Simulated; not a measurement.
Reactions of C2H9BOSi, SMILES `BCC(O)[SiH3]`.

Calculated with an electronic-structure code (gas phase, PBE0-D4/def2-TZVP geometries, no zero-point term in ΔE). CBS: MP2 limit from def2 TZ/QZ plus the TZ coupled-cluster correction, frozen cores. This one scheme is used for every species, atoms too. DFT in def2-TZVPP. B3LYP here is the variant with VWN-RPA as its local correlation; programs differ in this. No spin–orbit coupling; open shells (•) take unrestricted orbitals. Spin–orbit coupling would lower the free atoms: a little for B, C, O, Si. For Ga outer-core shells are correlated without core-valence functions, so the limit isn't a true one: a few kJ/mol of doubt a bond, and 10 to 20 or more in all where bonds break to atoms. Scalar relativity is left out up to krypton. Each species was taken in one conformer, which may not be the lowest.

```json
{"reaction": "`BCC(O)[SiH3]` → `BC(O)[SiH2]C`", "PBE-D4 (eV)": "-0.68", "ωB97M-V (eV)": "-0.61", "B3LYP-D4 (eV)": "-0.60", "r2SCAN-D4 (eV)": "-0.67"}
{"reaction": "`BCC(O)[SiH3]` + `[SiH3][GaH][SH]` → `[SiH3][S][GaH][SiH3]` + `BCCO`", "PBE-D4 (eV)": "-0.81", "ωB97M-V (eV)": "-0.80", "B3LYP-D4 (eV)": "-0.81", "r2SCAN-D4 (eV)": "-0.84"}
{"reaction": "`BCC(O)[SiH3]` → `BO[SiH](C)C`", "PBE-D4 (eV)": "-3.84", "ωB97M-V (eV)": "-4.03", "B3LYP-D4 (eV)": "-4.03", "r2SCAN-D4 (eV)": "-4.06"}
{"reaction": "`BCC(O)[SiH3]` → `BOC[SiH2]C`", "PBE-D4 (eV)": "-1.92", "ωB97M-V (eV)": "-1.94", "B3LYP-D4 (eV)": "-1.99", "r2SCAN-D4 (eV)": "-1.96"}
{"reaction": "`BCC(O)[SiH3]` + `O[SiH3]` → `[SiH3]O[SiH3]` + `BCCO`", "PBE-D4 (eV)": "-1.12", "ωB97M-V (eV)": "-1.27", "B3LYP-D4 (eV)": "-1.31", "r2SCAN-D4 (eV)": "-1.27"}
{"reaction": "`BCC(O)[SiH3]` → B• + 2 C• + 9 H• + O• + Si•", "PBE-D4 (eV)": "51.96", "ωB97M-V (eV)": "51.59", "B3LYP-D4 (eV)": "51.46", "r2SCAN-D4 (eV)": "51.52"}
{"reaction": "`BCC(O)[SiH3]` + H₂ → `BCC[SiH3]` + H₂O", "PBE-D4 (eV)": "-1.11", "ωB97M-V (eV)": "-1.13", "B3LYP-D4 (eV)": "-1.11", "r2SCAN-D4 (eV)": "-1.13"}
{"reaction": "`BCC(O)[SiH3]` + `[OH][Ga]([OH])[Cl]` → `[OH][Ga]([Cl])[O][SiH3]` + `BCCO`", "PBE-D4 (eV)": "-1.06", "ωB97M-V (eV)": "-1.21", "B3LYP-D4 (eV)": "-1.24", "r2SCAN-D4 (eV)": "-1.21"}
{"reaction": "`BCC(O)[SiH3]` + CH₃SH → `CSC(O)[SiH3]` + `BC`", "PBE-D4 (eV)": "-0.12", "ωB97M-V (eV)": "-0.06", "B3LYP-D4 (eV)": "-0.08", "r2SCAN-D4 (eV)": "-0.10"}
{"reaction": "`BCC(O)[SiH3]` + `NBF` → `FBN[SiH3]` + `BCCO`", "PBE-D4 (eV)": "-0.53", "ωB97M-V (eV)": "-0.63", "B3LYP-D4 (eV)": "-0.63", "r2SCAN-D4 (eV)": "-0.62"}
```

(1) Give the CCSD(T)/CBS values in the same order. (An estimate is asked.)

Largest T1 diagnostic: 0.014, for B•.

Results:

(1) The program gave: -0.56, -0.84, -4.04, -1.92, -1.29, 51.36, -1.21, -1.23, -0.05, -0.65 eV.

Wall-clock times of runs on species here (2 to 14 atoms): PBE-D4/def2-TZVPP single point (19 runs), 0.1 to 4 s each on 2 to 4 threads; r2SCAN-D4/def2-TZVPP single point (19 runs), 0.2 to 7.5 s each on 2 to 4 threads; B3LYP-D4/def2-TZVPP single point (19 runs), 0.1 to 9 s each on 2 to 4 threads; wB97M-V/def2-TZVPP single point (19 runs), 0.15 to 18 s each on 2 to 4 threads; PBE0-D4/def2-TZVP relaxation (19 runs), 0.15 to 79 s each on 2 to 4 threads, plus one NVIDIA H100 GPU for one of the runs; PBE0-D4/def2-TZVP vibrational analysis (13 runs), 0.15 s to 3.7 min each on 2 to 4 threads. They ran on various AMD EPYC, Arm Neoverse and Intel Xeon processors (where recorded). Some hosts and some GPUs were shared, so the times are rough. The program was a development build.
